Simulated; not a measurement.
A nudged elastic band was laid between two geometries of CHAlF2Si (6 atoms, charge 0, multiplicity 1).

Theory: UKS PBE0-D4/def2-SVP.

- movable images: 5
- climbing image: yes
- spring: 5.0 eV/Å²
- optimiser: quadratic models (default)
- start path: through a guess of the saddle point
- force threshold: 0.05 eV/Å
- iteration limit: 60
- end points: relaxed

First end point:

```xyz
6
Properties=species:S:1:pos:R:3
C -0.771 0.402 0.647
Si -1.722 -0.994 0.851
Al 0.676 -0.089 -0.486
F 0.706 -1.673 -0.999
F 1.891 0.910 -0.999
H -0.780 1.446 0.985
```

Last end point:

```xyz
6
Properties=species:S:1:pos:R:3
C -0.876 0.086 0.629
Si -0.778 1.743 1.005
Al 0.605 -0.298 -0.498
F 0.988 -1.767 -1.158
F 1.603 0.990 -0.840
H -1.542 -0.755 0.862
```

Task: Which bonds break or form, and what moves?

Result: No bond is made or broken.  The two ends are copies of one structure, up to a mirror image or an exchange of like atoms.

Task: What energy profile does the band end with?

Result: The forces met the threshold. The highest image is number 3 of 0 to 6, 4.9 kcal/mol above the ends, which have the same energy within 2 meV. A vibrational analysis at the climbing image gives one clearly imaginary mode, 101i cm⁻¹: a first-order saddle point.

```json
{"image": "0", "path coordinate (Å)": "0.00", "energy (kcal/mol)": "0.0"}
{"image": "1", "path coordinate (Å)": "0.72", "energy (kcal/mol)": "1.3"}
{"image": "2", "path coordinate (Å)": "1.44", "energy (kcal/mol)": "3.7"}
{"image": "3", "path coordinate (Å)": "2.17", "energy (kcal/mol)": "4.9"}
{"image": "4", "path coordinate (Å)": "2.89", "energy (kcal/mol)": "3.7"}
{"image": "5", "path coordinate (Å)": "3.62", "energy (kcal/mol)": "1.3"}
{"image": "6", "path coordinate (Å)": "4.35", "energy (kcal/mol)": "0.0"}
```

Task: What is the geometry of the highest image?

Result: 
```xyz
6
Properties=species:S:1:pos:R:3:forces:R:3
C -0.744 0.504 0.571 -0.02 0.02 0.01
Si -1.913 1.305 -0.360 0.01 -0.01 0.00
Al 0.646 -0.438 -0.346 0.01 0.01 -0.01
F 0.526 -2.037 -0.769 0.00 -0.01 0.00
F 2.094 0.261 -0.754 -0.01 -0.01 0.00
H -0.608 0.405 1.660 0.01 -0.01 0.00
```

Task: What are the harmonic wavenumbers there?

Result: 101i, 63, 173, 230, 261, 408, 579, 677, 841, 939, 1098, 3161 cm⁻¹.

The band took 42 iterations and roughly 7 core-minutes.

The run took 3.7 min on 2 threads of AMD EPYC 9R45 96-Core Processor (Zen 5) (shared host), peak memory 0.29 GiB.
